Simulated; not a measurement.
`[SiH3]B(Cl)[SeH]` + `CO[Si](F)(Cl)Cl` → `CO[Si](F)(Cl)[SeH]` + `[SiH3]B(Cl)Cl`  (redistribution)

Computed with an electronic-structure code on PBE0-D4/def2-TZVP structures; ΔE is electronic, products minus reactants. CBS: MP2 limit from def2 TZ/QZ plus the TZ coupled-cluster correction, frozen cores. DFT in def2-TZVPP. For Se outer-core shells are correlated without core-valence functions, which leaves a few kJ/mol of doubt a bond. Scalar relativity is left out up to krypton. One conformer a species, not always the lowest.

`[SiH3]B(Cl)[SeH]`:

```xyz
8

Si    0.482    0.296   -0.936
B    -0.108   -0.752    0.676
Cl    0.472   -2.392    0.905
Se   -1.294   -0.069    2.022
H     0.073   -0.416   -2.178
H    -0.118    1.659   -0.946
H     1.965    0.425   -0.938
H    -1.472    1.248    1.395
```

`CO[Si](F)(Cl)Cl`:

Cartesian coordinates in Å:
```
C 1.064 -0.874 0.398
O -0.156 -0.218 0.703
Si -0.953 0.808 -0.237
F -0.124 2.136 -0.458
Cl -2.683 1.278 0.677
Cl -1.289 0.026 -2.077
H 1.273 -1.571 1.209
H 1.883 -0.155 0.325
H 0.985 -1.430 -0.540
```

`CO[Si](F)(Cl)[SeH]`:

```xyz
10

C     0.759    0.935   -1.220
O     0.047   -0.274   -1.013
Si   -0.352   -0.915    0.410
F     0.929   -1.193    1.308
Cl   -1.200   -2.712    0.021
Se   -1.695    0.508    1.534
H     1.821    0.792   -1.009
H     0.636    1.215   -2.266
H     0.373    1.738   -0.586
H    -1.318   -0.094    2.820
```

`[SiH3]B(Cl)Cl`:

```xyz
7

Si   -0.152   -0.088   -0.887
B     0.215    0.082    1.091
Cl   -0.702    1.226    2.038
Cl    1.425   -0.880    1.895
H    -1.577   -0.471   -1.079
H     0.069    1.234   -1.532
H     0.723   -1.103   -1.527
```

| level | ΔE (kJ/mol) |
| --- | --- |
| r2SCAN-D4 | 33.4 |
| B2PLYP | 32.6 |
| CCSD(T)/def2-TZVPP | 34.8 |
| SCS-MP2/def2-QZVPP | 34.9 |

Problem. What does CCSD(T)/CBS give? (Best estimate.)

Solution. The calculation gave: +34.2 kJ/mol. The listed levels differ from it by -0.8, -1.6, 0.6, 0.7 kJ/mol.

Largest T1 diagnostic among the species: 0.013.

CCSD(T)/CBS has its own doubt, a few kJ/mol and more with outer-core shells, so smaller differences from it don't rank the levels.

Wall-clock times of runs on species here (7 to 10 atoms): PBE0-D4/def2-TZVPP single point (4 runs), 1.9 to 6 s each on 2 to 4 threads, plus one NVIDIA H100 GPU for one of the runs; MP2/def2-QZVPP single point (4 runs), 9 to 18 s each on 2 to 4 threads, plus one NVIDIA H100 GPU for one of the runs; PBE0-D4/def2-TZVP relaxation (4 runs), 14 to 92 s each on 2 to 4 threads, plus one NVIDIA H100 GPU for one of the runs; PBE0-D4/def2-TZVP vibrational analysis (2 runs), 57 s to 1.7 min each on 4 threads. They ran on AMD EPYC 7R13 or Arm Neoverse V1 (where recorded). Some hosts and some GPUs were shared with other jobs. The program was a development build.
